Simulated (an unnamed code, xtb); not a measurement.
## Isomers of C3H10PSi+ in order of energy

4 gas-phase structures of C3H10PSi+, from a drawn sample of its isomers (lower ones may exist). Each was relaxed with GFN2-xTB; where two conformers were screened, the lower at r2SCAN-D4/def2-SVP is listed:

A. `C[P@@H+]1C[C@@H]1[SiH3]`, a singlet
B. `[SiH3][C@@H]1CC[PH2+]1`, a singlet
C. `C/C=C/[SiH2][PH3+]`, a singlet
D. `C=C(C)[SiH2][PH3+]`, a singlet

Task: Estimate their order in r2SCAN-D4/def2-SVP energy at these geometries, lowest first.

Result: Calculated order at r2SCAN-D4/def2-SVP: C (0.0), A (2.7), B (4.6), D (4.6) kcal/mol. Less than 1 kcal/mol parts B and D, so the order within that pair means little.

Energies above the lowest of each column, in kcal/mol; the last columns are at B3LYP/def2-SVP geometries:

```json
{"structure": "C", "GFN2-xTB": "0.1", "HF/STO-3G": "10.3", "r2SCAN-D4/def2-SVP": "0.0", "B3LYP/def2-SVP": "0.0", "CCSD(T)/def2-SVP + ΔMP2/def2-TZVPP": "0.0"}
{"structure": "A", "GFN2-xTB": "8.5", "HF/STO-3G": "13.2", "r2SCAN-D4/def2-SVP": "2.7", "B3LYP/def2-SVP": "11.6", "CCSD(T)/def2-SVP + ΔMP2/def2-TZVPP": "5.2"}
{"structure": "B", "GFN2-xTB": "0.0", "HF/STO-3G": "0.0", "r2SCAN-D4/def2-SVP": "4.6", "B3LYP/def2-SVP": "11.6", "CCSD(T)/def2-SVP + ΔMP2/def2-TZVPP": "5.2"}
{"structure": "D", "GFN2-xTB": "2.6", "HF/STO-3G": "13.6", "r2SCAN-D4/def2-SVP": "4.6", "B3LYP/def2-SVP": "4.8", "CCSD(T)/def2-SVP + ΔMP2/def2-TZVPP": "3.0"}
```

CCSD(T)/def2-SVP + ΔMP2/def2-TZVPP puts C lowest; HF/STO-3G picks B. CCSD(T)/def2-SVP + ΔMP2/def2-TZVPP orders those it was run on as C (0.0), D (3.0), A (5.2), B (5.2) kcal/mol. Less than 1 kcal/mol parts A and B, so the order within that pair means little. Flexible structures stand in one conformer each, not always the lowest. The ΔMP2 step shifts differences by up to 4.8 kcal/mol, which makes them less sure. ΔMP2 is the change of the MP2 energy from the smaller to the larger basis.

Over these structures GFN2-xTB departs from r2SCAN-D4/def2-SVP by 3.1 kcal/mol on average once a common shift is removed. The r2SCAN-D4/def2-SVP energy: about 3 s on a shared host (unnamed code, xtb 6.7.1).

Hardware used for the timed runs behind this: 2 threads of Intel Xeon at 2.7 GHz. The machines were shared, and the unnamed code was a development build.
